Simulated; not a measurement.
Values are calculated unless marked as measured or tabulated.
Ionisation of Rn, [Rn], to Rn+, [Hg] 6p5, under several functionals. Scalar-relativistic Kohn-Sham, spin-polarised, spherical densities, finite nucleus; open shells are filled with parallel spins first (spin-orbit coupling, left out, can overturn this in heavy ions); a radial shooting solver on a logarithmic mesh with Libxc functionals. Known Delta-SCF values: exchange-only LDA 10.533 eV. What does AM05 give, and what is its highest occupied eigenvalue?

Answer. 11.584 eV by Delta-SCF; the 6p eigenvalue is -7.698 eV. NIST: 10.749 eV (measured).

Run times: 18 timed runs behind this needed 0.24 to 0.4 s of wall time each (median 0.3 s), on one thread (processor not recorded).
